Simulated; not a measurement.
Results of a calculation; reference values are marked as such.
These are the eigenvalues of the occupied orbitals of an atom or ion with whole-number occupations (hartree). Code: a radial shooting solver on a logarithmic mesh with Libxc functionals. Model: Dirac Kohn-Sham, PBE, spin-unpolarised, spherical densities, point nucleus.

orbital  eigenvalue
1s1/2     -4728.652
2s1/2     -898.6238
2p1/2     -867.3359
2p3/2     -692.9768
3s1/2     -230.8562
3p1/2     -216.7070
3p3/2     -176.0770
3d3/2     -154.2035
3d5/2     -146.1763
4s1/2     -61.21499
4p1/2     -54.77425
4p3/2     -43.95297
4d3/2     -33.86539
4d5/2     -31.90747
4f5/2     -18.62737
4f7/2     -18.09871
5s1/2     -14.82010
5p1/2     -12.24267
5p3/2      -9.54614
5d3/2      -5.79345
5d5/2      -5.38980
6s1/2      -3.12230
6p1/2      -2.34037
6p3/2      -1.86757
5f5/2      -1.36132
7s1/2      -0.92380

Which element is it, and in what charge state? The configuration may be excited. Open shells, if any, fill j = l - 1/2 first.

Answer. Z = 96, curium, charge +3: Cm3+ in [Rn] 5f6 7s1. The list shows which subshells hold electrons but not how many an open one holds; the 1s level, -4728.7 hartree, gives Z - s = 97.2 by -(Z - s)^2/2, which with screening and relativity narrows Z to a few neighbours, and the depths of the outer levels then fix element, charge and occupations together.

Cost: the run behind this needed 0.21 s on one thread (processor not recorded).
